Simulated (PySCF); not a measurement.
**Substituent effects on chemical shifts**

Parent skeleton `[CH3:1][C:2]#[O+:3]`; one hydrogen on atom 1 is replaced by X. Hydrogens on one atom are averaged.

PySCF 2.14 calculation with coordinates at the PBE0-D3(BJ)/def2-SVP level and GIAO PBE0/pcSseg-1 shieldings; in vacuum, single conformer, non-relativistic, averaged over atoms made equivalent by symmetry, fast rotation or ring inversion.

References, each an isolated molecule treated in the same way: 13C, 1H against TMS; 17O vs H2O.

Parent (X = H): C1 0.2, C2 160.8, O3 366.3, H(C1) 4.15 ppm. Effects are Δδ = δ(X) − δ(H), positive for deshielding.

Task: Order these by the shift of H(C1), most shielded first.
A. X = OCH3
B. X = F
C. X = BF2
D. X = CHF2
E. X = vinyl

Result: C (-0.15 ppm), D (+0.36 ppm), E (+0.57 ppm), A (+1.66 ppm), B (+2.61 ppm).

Task: Order these by the shift of C2, most shielded first.
A. X = CHF2
B. X = OCH3
C. X = F

Result: C (-4.5 ppm), A (-2.6 ppm), B (+0.6 ppm).

Task: Order these by the shift of C1, most shielded first.
A. X = OCH3
B. X = CHF2
C. X = F
D. X = BF2
E. X = vinyl
F. X = CHCl2

Result: D (+0.9 ppm), E (+20.7 ppm), B (+22.3 ppm), F (+43.1 ppm), A (+67.9 ppm), C (+71.3 ppm).

Unscaled 17O shifts of doubly bonded oxygen tend to come out too high, by tens of ppm or more. Experimental scales use liquid or dissolved standards, which lie at an offset from isolated H2O (liquid H2O: subtract about 36 ppm).

Run times: 7 timed runs behind this (PBE0/pcSseg-1 NMR shielding; inputs of 6 to 10 atoms) needed 3.3 to 17 s of wall time each (median 10 s), on one thread of Arm Neoverse V1 (where recorded). Some hosts were shared with other jobs.
